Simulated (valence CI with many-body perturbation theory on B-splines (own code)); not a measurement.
## Energy levels of Rf⁹⁸⁺

Calculated by valence CI with perturbative core correlation (CI+MBPT): four valence electrons over a frozen Dirac-Fock core [He], a basis of 11 s, 11 p, 9 d, 7 f, 5 g, 2 h, 1 i functions for each j, with the one-electron correlation potential Σ1, the two-electron term Σ2, the three-electron term Σ3, Breit, model QED; selected CI, second order for the rest (own B-spline code, finite nucleus).

The last digits are not significant, and no measured levels were compared; by estimate large intervals hold to a few tenths of a per cent, small ones and those within an open d or f shell to about a per cent.

Levels 46 to 72 of 72, with energies above the lowest level, (2s^2 2p1/2^2) J=0. "Leading %" is the weight of the configuration and term that name the level; weights of strongly mixed levels are sums over their largest components and can fall short. In the jj column 3d3/2^4 stands for four electrons in 3d with j = 3/2.

| No. | Configuration | Term | J | E (eV) | Leading % | Leading jj | g | Second component |
| --- | --- | --- | --- | --- | --- | --- | --- | --- |
| 46 | 2s 2p2 3s | 3D | 3 | 32575 | 66 | 2s 2p1/2 2p3/2 3s (100 %) | 1.365 | 34 % 2s 2p2 3s 5P |
| 47 | 2s 2p2 3s | 3P | 1 | 32587 | 61 | 2s 2p1/2 2p3/2 3s (99 %) | 1.501 | 22 % 2s 2p2 3s 5P |
| 48 | 2s 2p2 3s | 3D | 2 | 32624 | 38 | 2s 2p1/2 2p3/2 3s (100 %) | 1.153 | 37 % 2s 2p2 3s 3P |
| 49 | 2s 2p2 3p | 5P° | 1 | 32693 | 39 | 2s 2p1/2 2p3/2 3p1/2 (100 %) | 1.811 | 30 % 2s 2p2 3p 5D° |
| 50 | 2s 2p2 3p | 5D° | 2 | 32703 | 44 | 2s 2p1/2 2p3/2 3p1/2 (100 %) | 1.274 | 19 % 2s 2p2 3p 3D° |
| 51 | 2s 2p2 3s | 3D | 1 | 32722 | 50 | 2s 2p1/2 2p3/2 3s (100 %) | 0.748 | 43 % 2s 2p2 3s 1P |
| 52 | 2s 2p2 3s | 3P | 0 | 32725 | 100 | 2s 2p1/2 2p3/2 3s (100 %) |  |  |
| 53 | 2s 2p2 3p | 3D° | 3 | 32729 | 32 | 2s 2p1/2 2p3/2 3p1/2 (100 %) | 1.143 | 29 % 2s 2p2 3p 3F° |
| 54 | 2s 2p2 3s | 1D | 2 | 32741 | 41 | 2s 2p1/2 2p3/2 3s (99 %) | 1.152 | 35 % 2s 2p2 3s 3P |
| 55 | 2s 2p2 3s | 3P | 1 | 32744 | 76 | 2s 2p1/2 2p3/2 3s (100 %) | 1.522 | 14 % 2s 2p2 3s 5P |
| 56 | 2s 2p2 3p | 3P° | 2 | 32820 | 44 | 2s 2p1/2 2p3/2 3p1/2 (100 %) | 1.385 | 14 % 2s 2p2 3p 1D° |
| 57 | 2s 2p2 3p | 3P° | 0 | 32861 | 45 | 2s 2p1/2 2p3/2 3p1/2 (90 %) |  | 25 % 2s 2p2 3p 5D° |
| 58 | 2s 2p2 3p | 3D° | 1 | 32861 | 53 | 2s 2p1/2 2p3/2 3p1/2 (94 %) | 0.886 | 7 % 2s 2p2 3p 3P° |
| 59 | 2s 2p2 3p | 3F° | 2 | 32864 | 43 | 2s 2p1/2 2p3/2 3p1/2 (100 %) | 0.884 | 21 % 2s 2p2 3p 1D° |
| 60 | 2s2 2p 4s | 3P° | 0 | 32905 | 90 | 2s^2 2p1/2 4s (90 %) |  | 4 % 2s 2p2 3p 3P° |
| 61 | 2s2 2p 4s | 3P° | 1 | 32905 | 62 | 2s^2 2p1/2 4s (92 %) | 1.234 | 31 % 2s2 2p 4s 1P° |
| 62 | 2s2 2p 4p | 3D | 1 | 32960 | 74 | 2s^2 2p1/2 4p1/2 (100 %) | 0.595 | 22 % 2s2 2p 4p 1P |
| 63 | 2s 2p2 3p | 1P° | 1 | 32967 | 28 | 2s 2p1/2 2p3/2 3p1/2 (98 %) | 1.102 | 20 % 2s 2p2 3p 3D° |
| 64 | 2s2 2p 4p | 3P | 0 | 32989 | 67 | 2s^2 2p1/2 4p1/2 (100 %) |  | 33 % 2s2 2p 4p 1S |
| 65 | 2p3 3s | 3P° | 2 | 33250 | 49 | 2p1/2^2 2p3/2 3s (99 %) | 1.437 | 22 % 2p3 3s 5S° |
| 66 | 2p3 3s | 1P° | 1 | 33265 | 33 | 2p1/2^2 2p3/2 3s (98 %) | 1.089 | 27 % 2p3 3s 3D° |
| 67 | 2p3 3p | 3P | 1 | 33387 | 17 | 2p1/2^2 2p3/2 3p1/2 (70 %) | 1.576 | 13 % 2p3 3p 5P |
| 68 | 2p3 3p | 3D | 2 | 33392 | 26 | 2p1/2^2 2p3/2 3p1/2 (99 %) | 1.103 | 20 % 2p3 3p 3F |
| 69 | 2s 2p2 4s | 5P | 1 | 33410 | 27 | 2s 2p1/2^2 4s (71 %) | 1.789 | 23 % 2s 2p2 4s 3S |
| 70 | 2s 2p2 4s | 3P | 0 | 33424 | 67 | 2s 2p1/2^2 4s (100 %) |  | 33 % 2s 2p2 4s 1S |
| 71 | 2s 2p2 4p | 3P° | 0 | 33465 | 55 | 2s 2p1/2^2 4p1/2 (100 %) |  | 38 % 2s 2p2 4p 5D° |
| 72 | 2s 2p2 4p | 3P° | 1 | 33468 | 33 | 2s 2p1/2^2 4p1/2 (100 %) | 1.276 | 19 % 2s 2p2 4p 5D° |

Time and hardware: the run behind this took 2.7 min (wall time) on one thread of Arm Neoverse V1. The host was shared with other jobs.
